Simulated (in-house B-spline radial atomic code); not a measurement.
Ionising Po23+ with different functionals

Computed with an all-electron radial atomic-structure program (B-spline basis): scalar-relativistic (spin-free X2C) Hamiltonian, Fermi nucleus of rms radius 5.5628 fm, spin-polarised at highest spin, spherical fractional occupations for the functionals, the average over the highest-spin determinants for Hartree-Fock. The ionisation energy is the difference of two self-consistent energies, [Kr] 4d10 4f14 5s1 → [Kr] 4d10 4f14, without Breit or QED terms; ε is the level of the shell that loses the electron (its least bound occupied spin orbital). There is no spin-orbit coupling in this Hamiltonian.

```
      method           rung  ΔSCF (eV)  -ε(5s) (eV)
Hartree-Fock   Hartree-Fock     682.94       683.38
        RPBE            GGA     689.94       675.07
        BLYP            GGA     690.83       675.93
         PBE            GGA     690.43       675.55
     r2SCAN0  global hybrid          ?            ?
        PBE0  global hybrid     688.81       677.80
       B3LYP  global hybrid          ?            ?
```

Q: What does B3LYP give?

A: ΔSCF 689.75 eV, and -ε(5s) = 677.91 eV.

Q: What does r2SCAN0 give?

A: ΔSCF 687.74 eV, and -ε(5s) = 677.57 eV.

Q: How do they compare with the NIST value?

A: NIST lists 700 eV ± 30 (tabulated theory, ground level to ground level). Errors run from -17.06 to -9.17 eV; all lie within about twice that uncertainty, so the table can't rank the methods. Hartree-Fock also lacks correlation.

Run times: 7 timed runs behind this took 0.18 to 0.49 s of wall time each (median 0.3 s), on one thread (processor not recorded).
